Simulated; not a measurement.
Consider the hydrogenolysis of a C–F bond: `FC1=C([SiH3])N1` + H₂ → `[SiH3]C1=CN1` + H–F.

Computed with an electronic-structure code on PBE0-D4/def2-TZVP structures; ΔE is electronic, products minus reactants. CBS: MP2 limit from def2 TZ/QZ plus the TZ coupled-cluster correction, frozen cores. This one scheme is used for every species.

```
          species  MP2/def2-TZVPP energy (Eh)
`FC1=C([SiH3])N1`                  -521.73218
               H₂                    -1.16460
   `[SiH3]C1=CN1`                  -422.60056
              H–F                  -100.33585
```

(1) Work out ΔE.

Largest T1 diagnostic among the species: 0.014.

Results:

(1) ΔE = (-422.60056) + (-100.33585) − (-521.73218) − (-1.16460) = -0.03963 Eh = -1.08 eV. CCSD(T)/CBS gives -1.12 eV.

From BLYP to BHLYP (50 % exact exchange), in def2-TZVPP and without D4, ΔE moves by −0.22 eV. Leaving LDA and LC-ωPBE aside and taking each functional with its dispersion term where it has one, the values, not all of them listed here, spread over 0.25 eV, from PBE-QIDH to BLYP-D4. LDA lies +0.06 eV from PBE without D4. In def2-TZVPP, CCSD(T) changes the Hartree–Fock value by +0.07 eV (the triples alone add +0.06 eV) and MP2 changes it by +0.04 eV.

Wall-clock times of runs on species here (2 to 9 atoms): BLYP-D4/def2-TZVPP single point (4 runs), 0.1 to 2.8 s each; PBE0-D4/def2-TZVP vibrational analysis (4 runs), 0.15 s to 3 min each. They ran on 2 threads of Arm Neoverse V1 (where recorded). Some hosts were shared with other jobs. The program was a development build.
